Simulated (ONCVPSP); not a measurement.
## neptunium (Np), ONCV: configuration errors across variants

- Element: Np
- Generator: ONCVPSP 4.0.1
- Type: optimised norm-conserving Vanderbilt (ONCV)
- Functional: LDA (Perdew-Zunger)
- Relativity: fully relativistic
- Frozen core: [Xe] 4f14
- Valence charge: 25
- Reference configuration: 5d10 5f4 6s2 6p6 6d1 7s1 7p1
- Partial waves: 6s+7s: rc 2.45 bohr, ncon 4, nbas 7, qcut 5 1/bohr, 2 projectors; 6p+7p: rc 2.70 bohr, ncon 4, nbas 7, qcut 6.2 1/bohr, 3 projectors, debl 2.4 Ha; 5d+6d: rc 1.10 bohr, ncon 4, nbas 8, qcut 14.4 1/bohr, 2 projectors; 5f: rc 1.80 bohr, ncon 4, nbas 8, qcut 9.3 1/bohr, 2 projectors, debl 1.4 Ha
- Local potential: polynomial inside 0.90 bohr (lpopt 3, dvloc0 0 Ha)
- Core correction: Teter function fitted to the true core (icmod 2), fcfact 0.2

Open shells are filled in proportion to 2j + 1.

All-electron excitation energies from the reference (eV): (1) 5d10 5f4 6s2 6p6 6d1 7s2 7p0 -3.301; (2) 5d10 5f4 6s2 6p6 6d1 7s1 7p0 3.751; (3) 5d10 5f4 6s2 6p6 6d1 7s0 7p0 16.307; (4) 5d10 5f4 6s2 6p6 6d1.5 7s1.5 7p0 -2.260.

A true bound ghost makes a file unfit for plane-wave use even where its test errors are small: the radial tests pick states by their node count and pass the ghost by.

Errors AE − PS in meV (a dash: test not solved or not reliable):

```tsv
change	(1)	(2)	(3)	(4)	bound ghosts	GHOST(+) flags above zero
base	-0.3	0.0	-0.1	-0.7	s, p3/2, p1/2	f7/2
all radii but the core radius scaled by about 0.79 (s 1.94, p 2.14, d 0.88, f 1.42 bohr); local potential polynomial inside 0.72 bohr (lpopt 3, dvloc0 0 Ha)	-0.1	0.0	+0.2	-0.6	s, p3/2, p1/2	s, f7/2, f5/2
all radii but the core radius scaled by about 0.87 (s 2.14, p 2.36, d 0.96, f 1.58 bohr); local potential polynomial inside 0.78 bohr (lpopt 3, dvloc0 0 Ha)	-0.1	0.0	+0.2	-0.6	s, p3/2, p1/2	s, f5/2
all radii but the core radius scaled by about 0.93 (s 2.30, p 2.52, d 1.02, f 1.68 bohr); local potential polynomial inside 0.84 bohr (lpopt 3, dvloc0 0 Ha)	-0.1	0.0	+0.1	-0.7	s, p3/2, p1/2	f5/2
all radii but the core radius scaled by about 1.16 (s 2.84, p 3.14, d 1.28, f 2.10 bohr); local potential polynomial inside 1.04 bohr (lpopt 3, dvloc0 0 Ha)	-0.5	0.0	-0.6	-0.5	s	p3/2, p1/2
all radii but the core radius scaled by about 1.24 (s 3.04, p 3.36, d 1.36, f 2.24 bohr); local potential polynomial inside 1.12 bohr (lpopt 3, dvloc0 0 Ha)	-0.8	0.0	-1.1	-0.6	s	p3/2, p1/2
all radii but the core radius scaled by about 1.32 (s 3.24, p 3.58, d 1.46, f 2.38 bohr); local potential polynomial inside 1.20 bohr (lpopt 3, dvloc0 0 Ha)	-1.3	-0.1	-1.8	-0.3	s	p3/2, p1/2
```

Task: Give the same row for: all radii but the core radius scaled by about 1.07 (s 2.62, p 2.90, d 1.18, f 1.94 bohr); local potential polynomial inside 0.96 bohr (lpopt 3, dvloc0 0 Ha).

Result: -0.4, 0.0, -0.4, -0.7; bound ghosts: s, p3/2, f7/2, f5/2; GHOST(+) flags above zero: p1/2.

Timing: 8 timed runs behind this needed 12 to 17 s of wall time each (median 15 s), on one thread (processor not recorded).
